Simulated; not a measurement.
The numbers below are computed, except where a source is named.
Task: Species: Fl I. Configuration: [Rn] 5f14 6d9.5 7s2 7p2.5 (fractional occupations, a model configuration). Code: a radial shooting solver on a logarithmic mesh with Libxc functionals. Model: scalar-relativistic Kohn-Sham, PBEsol, spin-unpolarised, spherical densities, finite nucleus; Fermi nuclear charge, rms radius 6.1 fm (estimated from 0.836 A^(1/3) + 0.57 fm). Some entries of the table are withheld. Estimate them.

| orbital | occ. | eigenvalue (hartree) | <r> (bohr) |
|---|---|---|---|
| 1s | 2 | -7414.800 | 0.009471 |
| 2s | 2 | -1523.311 | 0.03980 |
| 2p | 6 | -1129.354 | 0.04060 |
| 3s | 2 | -410.1937 | (1) |
| 3p | 6 | (2) | 0.1145 |
| 3d | 10 | -244.1033 | 0.1059 |
| 4s | 2 | -118.3251 | 0.2222 |
| 4p | 6 | -84.44376 | 0.2511 |
| 4d | 10 | -61.15570 | 0.2595 |
| 4f | 14 | -39.85997 | 0.2458 |
| 5s | 2 | -31.35508 | 0.4369 |
| 5p | 6 | -20.01483 | 0.5083 |
| 5d | 10 | (3) | (4) |
| 6s | 2 | -6.05554 | 0.8822 |
| 5f | 14 | -3.70110 | 0.6723 |
| 6p | 6 | -2.92884 | (5) |
| 6d | 9.5 | -0.69392 | 1.527 |
| 7s | 2 | (6) | 2.136 |
| 7p | 2.5 | -0.13782 | 3.435 |

Result: 
(1) 3s <r> (bohr): 0.1042
(2) 3p eigenvalue (hartree): -305.3842
(3) 5d eigenvalue (hartree): -11.47302
(4) 5d <r> (bohr): 0.5719
(5) 6p <r> (bohr): 1.103
(6) 7s eigenvalue (hartree): -0.61169

The run behind this needed 0.22 s of wall time on one thread (processor not recorded).
